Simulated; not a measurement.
Task: The hassium ion Hs19+ is in [Hg] 5f(5/2: 6, 7/2: 2) 6p(1/2: 1, 3/2: 0). Method: Dirac Kohn-Sham, PBE, spin-unpolarised, spherical densities, finite nucleus; Fermi nuclear charge, rms radius of each element as measured or else 0.836 A^(1/3) + 0.57 fm; computed with a radial shooting solver on a logarithmic mesh with Libxc functionals. Sub-shells are occupied by j as written (lower j first in brackets). One electron is removed from 6s1/2, 5f7/2, 6p1/2, 5f5/2 in turn, with full relaxation. Which removal costs least, and what does each cost?

Result: 6p1/2 431.30 eV; 5f7/2 435.19 eV; 5f5/2 441.31 eV; 6s1/2 471.04 eV. The 6p1/2 electron leaves first.

Cost: 5 timed runs behind this needed 0.19 to 0.21 s of wall time each (median 0.2 s), on one thread (processor not recorded).
